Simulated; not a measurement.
Reaction (cleavage of the Si–B bond): `CB[SiH2]N` + HI → `N[SiH2]I` + `BC`

Calculated with an electronic-structure code (gas phase, PBE0-D4/def2-TZVP geometries, no zero-point term in ΔE). CBS: MP2 limit from def2 TZ/QZ plus the TZ coupled-cluster correction, frozen cores. This one scheme is used for every species. Functionals use def2-TZVPP. B3LYP here is the variant with VWN-RPA as its local correlation; programs differ in this. def2 core potentials past Kr. For I outer-core shells are correlated without core-valence functions, which leaves a few kJ/mol of doubt a bond. One conformer a species, not always the lowest.

CCSD(T)/CBS gives -123.8 kJ/mol.

Q: Another level gave -119.1 kJ/mol. Which?
A. PBE-QIDH/def2-TZVPP
B. B3LYP-D4/def2-TZVPP
C. MP2/def2-TZVPP
D. PBE/def2-TZVPP

A: B. B3LYP-D4 -119.1, MP2/def2-TZVPP -131.0, PBE -112.6, PBE-QIDH -125.4 kJ/mol.

Largest T1 diagnostic among the species: 0.011.

From PBE to PBE0 (25 % exact exchange), in def2-TZVPP and without D4, ΔE moves by −5.4 kJ/mol. Leaving LDA and LC-ωPBE aside and taking each functional with its dispersion term where it has one, the values, not all of them listed here, spread over 17.8 kJ/mol, from BHLYP-D4 to B97M-V. LDA lies +5.1 kJ/mol from PBE without D4. At CCSD(T), def2-SVP lies +14.6 kJ/mol from the extrapolated value and def2-TZVPP +8.4 kJ/mol.

CCSD(T)/CBS has its own doubt, a few kJ/mol and more with outer-core shells, so smaller differences from it don't rank the levels.

Wall-clock times of runs on species here (2 to 12 atoms): CCSD(T)/def2-SVP single point (4 runs), 0.35 to 5.5 s each; LC-wPBE/def2-TZVPP single point (3 runs), 1.5 to 3.8 s each; B97M-V/def2-TZVPP single point (4 runs), 0.9 to 14 s each; PBE0-D4/def2-TZVP vibrational analysis (4 runs), 3.6 s to 3.1 min each. They ran on 2 threads of Arm Neoverse V1 or Arm Neoverse V2 (where recorded). Some hosts were shared, so the times are rough. The program was a development build.
